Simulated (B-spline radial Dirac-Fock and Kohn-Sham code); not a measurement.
# Run log: Bh⁶⁺

ΔSCF core binding energies without Breit or QED terms, calculated with a radial finite-basis atomic code.

Input (task.json):

```json
{"items": [{"Z": 107, "q": 6, "cfg": [[1, 0, 2], [2, 0, 2], [2, 1, 6], [3, 0, 2], [3, 1, 6], [3, 2, 10], [4, 0, 2], [4, 1, 6], [4, 2, 10], [4, 3, 14], [5, 0, 2], [5, 1, 6], [5, 2, 10], [5, 3, 14], [6, 0, 2], [6, 1, 6], [6, 2, 1]], "A": 270, "rrms": 5.9733, "do": "settings", "holes": ["K", "L3", "M5"],
  "settings": [{"rel": "dirac", "method": "hf", "nuc": "gauss", "radius_factor": 1.0, "rmax": 45.0, "h": 0.22, "order": 8, "points": 10, "c_factor": 1.0, "maxit": 60, "damp": 0.8, "ndamp": 3, "tol": 1e-08}]}]}
```

Command: `python xray2_run.py task.json out`

Ground-state iterations:

```
iter   energy (Ha)        error
   1   -41742.11108638  5.27e+00
   2   -41758.21361038  5.78e-01
   3   -41761.16848270  3.99e-01
   4   -41762.61575038  2.75e-01
   5   -41763.12018995  1.95e-01
   6   -41763.91376637  3.76e-02
   7   -41763.93520132  3.60e-03
   8   -41763.93541732  2.96e-04
   9   -41763.93541896  3.54e-05
  10   -41763.93541898  1.32e-06
  11   -41763.93541898  1.42e-07
```

The ground state converged in 11 iterations, with total energy -41763.93542 Ha, virial ratio 1.73555 and highest orbital energy -71.91 eV. ΔSCF binding energies: K (1s) 170200.9 eV, L3 (2p3/2) 24629.2 eV, M5 (3d5/2) 5528.5 eV.
